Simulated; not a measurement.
The gradient vanishes at this geometry of [SeH3]+ (point group D3h).

```xyz
4

Se     0.0000     0.0000     0.0000
H     -0.7203     0.0000     1.2475
H     -0.7203     0.0000    -1.2475
H      1.4405     0.0000     0.0000
```
Charge +1, spin multiplicity 1.

Q: Is this stationary point a minimum or a saddle point for Hartree-Fock/def2-TZVP, restricted? Give the evidence from the Hessian.

A: First-order saddle, 1186i cm⁻¹. Vibrational wavenumbers (cm⁻¹): 1186i, 1031, 1031, 2582, 2647, 2647. The lowest imaginary mode moves mainly H2, H3, H4. Stepping along it and relaxing lowers the energy by 158.4 kJ/mol: the bonds are kept, in a shape that is pyramidal, angles summing to 285° (that point against this one: sorted bond angles differing by up to 25°), and the point group is then C3v (minimum).
